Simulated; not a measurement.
All-electron atom: Po II in [Xe] 4f14 5d10 6s1 6p4 (not the ground configuration).

Calculated with a radial shooting solver on a logarithmic mesh with Libxc functionals: scalar-relativistic Kohn-Sham, LDA (Slater exchange, Perdew-Wang correlation), spin-polarised, spherical densities, finite nucleus; open shells are filled with parallel spins first (spin-orbit coupling, left out, can overturn this in heavy ions); Fermi nuclear charge, rms radius 5.5628 fm.

Energy parts (eV):
| part | energy |
|---|---|
| total | -603358.33 |
| kinetic | 686078.81 |
| electron-nucleus | -1508912.02 |
| Hartree | 230108.46 |
| exchange-correlation | -10633.59 |

Orbitals (lengths in bohr, moments of r in powers of bohr; r(90%) holds 90 % of the orbital's charge):
orbital	occ.	eigenvalue (eV)	<1/r>	r(90%)	<r>	<r^2>
1s up	1	-93148.92	105.1	0.0285	0.01555	0.0003360
1s down	1	-93148.84	105.1	0.0285	0.01555	0.0003360
2s up	1	-16823.32	24.71	0.102	0.06543	0.005081
2s down	1	-16823.28	24.71	0.102	0.06543	0.005081
2p up	3	-14364.45	21.53	0.0975	0.05969	0.004361
2p down	3	-14364.40	21.53	0.0975	0.05969	0.004361
3s up	1	-4090.642	9.153	0.248	0.1689	0.03263
3s down	1	-4090.595	9.153	0.248	0.1689	0.03263
3p up	3	-3390.277	8.237	0.256	0.1712	0.03398
3p down	3	-3390.227	8.237	0.256	0.1712	0.03398
3d up	5	-2694.739	7.717	0.240	0.1552	0.02816
3d down	5	-2694.693	7.717	0.240	0.1552	0.02816
4s up	1	-958.4174	3.957	0.530	0.3704	0.1548
4s down	1	-958.3433	3.957	0.530	0.3704	0.1548
4p up	3	-728.8131	3.545	0.573	0.3957	0.1778
4p down	3	-728.7317	3.545	0.573	0.3957	0.1778
4d up	5	-469.1289	3.192	0.616	0.4145	0.1982
4d down	5	-469.0387	3.193	0.616	0.4145	0.1981
4f up	7	-183.8469	2.814	0.677	0.4291	0.2191
4f down	7	-183.7492	2.815	0.677	0.4290	0.2190
5s up	1	-182.3148	1.697	1.15	0.8087	0.7324
5s down	1	-182.1149	1.697	1.15	0.8084	0.7317
5p up	3	-116.6363	1.457	1.32	0.9204	0.9543
5p down	3	-116.3787	1.459	1.32	0.9190	0.9508
5d up	5	-43.6935	1.119	1.75	1.174	1.586
5d down	5	-43.1091	1.127	1.73	1.164	1.558
6s up	1	-27.0150	0.6449	2.87	1.993	4.459
6s down	0	-25.2912	0.6482	2.88	1.992	4.465
6p up	3	-14.6140	0.4967	3.72	2.547	7.329
6p down	1	-12.9486	0.4869	3.86	2.608	7.734

The highest occupied level is 6p down at -12.949 eV. The configuration is held as typed, so some empty levels lie below it. The electron density at the nucleus is 3.472e+06 e/bohr^3 (large components only). The spin density at the nucleus is 418.1 e/bohr^3 (1s 0.5, 2s 0.5, 3s 0.2, 4s -0.2, 5s -1.0, 6s 418.0).

Cost: the calculation behind this took 0.38 s of wall time on one thread (processor not recorded).
